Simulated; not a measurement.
All-electron atom: Lu II in [Xe] 4f14 6s2. Method: non-relativistic Kohn-Sham, PBE, spin-unpolarised, spherical densities, point nucleus; relativity is left out, which matters for an element this heavy; computed with a radial shooting solver on a logarithmic mesh with Libxc functionals.

Unscreened Slater integrals over Kohn-Sham orbitals (eV). Empty in this configuration: 5d.

integral     value
F0(6s,6s)   7.0120
F0(6s,4f)   9.1901
G3(6s,4f)  0.26549
F0(6s,5p)   8.7216
G1(6s,5p)  0.61123
F0(6s,5s)   8.8217
G0(6s,5s)  0.36933
F0(6s,5d)   8.1154
G2(6s,5d)   2.2309
F0(4f,4f)   36.756
F2(4f,4f)   17.374
F4(4f,4f)   10.883
F6(4f,4f)   7.8249
F0(4f,5p)   20.981
F2(4f,5p)   6.5493
G2(4f,5p)   3.0616
G4(4f,5p)   2.4093
F0(4f,5s)   23.001
G3(4f,5s)   3.3943
F0(4f,5d)   14.484
F2(4f,5d)   3.0867
F4(4f,5d)   1.4311
G1(4f,5d)   1.3413
G3(4f,5d)   1.0835
G5(4f,5d)  0.82303
F0(5p,5p)   17.134
F2(5p,5p)   9.2258
F0(5p,5s)   18.072
G1(5p,5s)   12.399
F0(5p,5d)   13.090
F2(5p,5d)   6.1018
G1(5p,5d)   7.1555
G3(5p,5d)   4.3631
F0(5s,5s)   19.210
F0(5s,5d)   13.473
G2(5s,5d)   4.8009
F0(5d,5d)   10.991
F2(5d,5d)   5.5372
F4(5d,5d)   3.5864

The calculation behind this took 0.19 s of wall time on one thread of Arm Neoverse N1. The host was shared, so the time is rough.
